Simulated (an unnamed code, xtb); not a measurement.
System: SiO2, charge 0, multiplicity 3. SMILES of the parent species: O=[Si]=O
Structure (B3LYP-D3(BJ)/def2-TZVP (unnamed code) minimum search):
```
Si
O 1 1.5848
O 1 1.5848 2 112.06
```
Charge 0, spin multiplicity 3.

Harmonic wavenumbers from GFN2-xTB (xtb, at its own minimum), cm⁻¹: 271, 1115, 1130.

**Question.** Give the harmonic wavenumbers at B3LYP-D3(BJ)/def2-TZVP (unnamed code, finite differences of forces, unscaled).

**Answer.** 272, 781, 939 cm⁻¹. Zero-point energy 2.8 kcal/mol.

**Question.** From these and the geometry, give the ideal-gas thermochemistry at 298.15 K and 1 atm (rigid rotor, harmonic oscillator).

**Answer.** Point group C2v, rotational symmetry number 2. Rotational constants 43.09, 9.144, 7.543 GHz. S(trans) 38.20, S(rot) 20.83, S(vib) 1.92, S(elec, spin only) 2.18, S 63.1 cal/(mol K). H(298) - H(0) 2.74 kcal/mol; G - E(el) -13.2 kcal/mol.
